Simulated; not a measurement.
The geometry has Ih symmetry (within 0.05 Å) and had no frequency check at the DFT level, so a distortion to lower symmetry isn't ruled out.

Species: B12H12 (charge -2), start 2 (charge -2, multiplicity 1), formula H₁₂B₁₂.

### Question
How many basis functions does frozen-core CCSD(T)/def2-SVPD // B3LYP-D3(BJ)/def2-SVP use, how many core orbitals are frozen, and how many electrons are correlated?

### Answer
336 basis functions and 12 frozen orbitals, which leaves 50 correlated electrons. Core time is of the order of minutes.
